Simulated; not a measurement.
Geometry optimisation, RKS PBE0/def2-SVP.

input.yaml

```yaml
crystal:
  periodic: [false, false, false]
  atoms:
    - { symbol: "N", position_ang: [-0.8332, 1.4154, 0.3324] }
    - { symbol: C, position_ang: [0.1063, 0.6996, 0.6174] }
    - { symbol: Al, position_ang: [0.4102, -0.9926, -0.3546] }
    - { symbol: F, position_ang: [1.69149, -2.07814, 0.04894] }
    - { symbol: H, position_ang: [-1.5395, 1.2041, -0.4484] }
    - { symbol: H, position_ang: [0.7864, 1.0086, 1.413] }
    - { symbol: H, position_ang: [-0.65732, -1.40889, -1.53888] }
basis:
  gaussian: { orbitals: def2-SVP }
hamiltonian:
  xc: pbe0
relax:
  f_tol: 0.015
  max_steps: 40
```

Run as:

```bash
$ dft run input.yaml --threads 1 --pin off --max-ram 2048MiB --backend cpu --events-out ev --progress --plain --runs-dir out
```

Question: Where does it end, and by what steps?

Answer: The forces met the threshold. After 7 steps the energy has fallen by 0.381 eV; H5 moved furthest, 0.15 Å.

```
step  energy less start (eV)  largest force component (eV/Å)  accepted
   0                  0.0000                           4.755       yes
   1                 -0.2913                           1.347       yes
   2                 -0.3235                           0.564       yes
   3                 -0.3695                           0.367       yes
   4                 -0.3781                           0.220       yes
   5                 -0.3803                           0.102       yes
   6                 -0.3808                           0.021       yes
   7                 -0.3809                           0.008       yes
```

```xyz
7
Properties=species:S:1:pos:R:3
N -0.861 1.472 0.330
C 0.110 0.688 0.610
Al 0.381 -1.009 -0.357
F 1.635 -2.042 0.006
H -1.438 1.091 -0.436
H 0.772 1.036 1.427
H -0.634 -1.388 -1.510
```

Whether the end is a true minimum wasn't checked by a vibrational analysis.

Run time: 23 s on 1 thread of Intel(R) Xeon(R) Platinum 8375C CPU @ 2.90GHz (Ice Lake), on a shared host, peak memory 0.17 GiB.
